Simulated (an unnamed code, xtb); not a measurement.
Breaking the Sn1–H2 bond in HISn (SMILES [SnH][I]) (multiplicity 1 held, fragments rigid). Energies count from the point at 1.783 Å.
Geometry at that point (charge 0, multiplicity 1):
```xyz
3

Sn     0.4523     0.9150     0.9654
H      0.7303     2.1769    -0.2634
I     -0.4405    -0.9043    -0.9058
```

```
level                                   energy at R = 5.706 Å (kcal/mol)  cost
--------------------------------------  --------------------------------  ----
GFN2-xTB                                                           91.96     -
R-HF/def2-SVP                                                     137.04     -
U-HF/def2-SVP                                                      42.86     -
R-MP2/def2-SVP                                                     80.46     -
R-SCS-MP2/def2-SVP                                                 70.83     -
U-SCS-MP2/def2-SVP                                                 58.08     -
U-CCSD/def2-SVP                                                    58.97     -
U-CCSD(T)/def2-SVP                                                 59.18     -
R-CCSDT/def2-SVP                                                   59.77     -
R-CCSDT(Q)/def2-SVP                                                59.35     -
CASSCF(2,2)/def2-SVP                                               55.07     -
FIC-NEVPT4(SD) on CASSCF(2,2)/def2-SVP                             58.46    ×1
FIC-MRCISD on CASSCF(2,2)/def2-SVP                                 59.10     -
FIC-MRCISD+Q on CASSCF(2,2)/def2-SVP                               59.37    ×1
```

The rows run from 42.86 (U-HF/def2-SVP) to 137.04 kcal/mol (R-HF/def2-SVP). In def2-SVP the value moves U-HF 42.86, U-CCSD 58.97, U-CCSD(T) 59.18, a shift of 16.32 from U-HF to U-CCSD(T).

R- and RO- levels are restricted; in cc, def2 and unpolarised 6-31G sets they are followed outwards from rest. Unrestricted levels (U-) break spin symmetry where that is lower. Active spaces are followed from a long bond inwards. Curves can end on different states.

Cores are frozen in the correlated methods. Filled d and f shells under p-block atoms count as core.

Doubts at one or more of the structures used: a restricted determinant that unrestricted orbitals would lower (R-HF/def2-SVP, R-MP2/def2-SVP, R-SCS-MP2/def2-SVP, R-CCSDT/def2-SVP, R-CCSDT(Q)/def2-SVP); a spin-contaminated determinant (U-HF/def2-SVP, U-SCS-MP2/def2-SVP, U-CCSD/def2-SVP, U-CCSD(T)/def2-SVP); other coupled-cluster roots lie near (R-CCSDT/def2-SVP, R-CCSDT(Q)/def2-SVP); T1 above 0.05 (R-CCSDT/def2-SVP, R-CCSDT(Q)/def2-SVP).

Run with the unnamed code; xtb for the GFN methods.  In def2 rows elements past Kr take small-core potentials, without spin–orbit coupling. The GFN methods have no spin term and hold the electronic entropy of 300 K.

Costs are rough ratios of core time to FIC-NEVPT4(SD) on CASSCF(2,2)/def2-SVP (about 3 s over the structures, on one shared machine); a dash marks a level with no comparable run of its own.
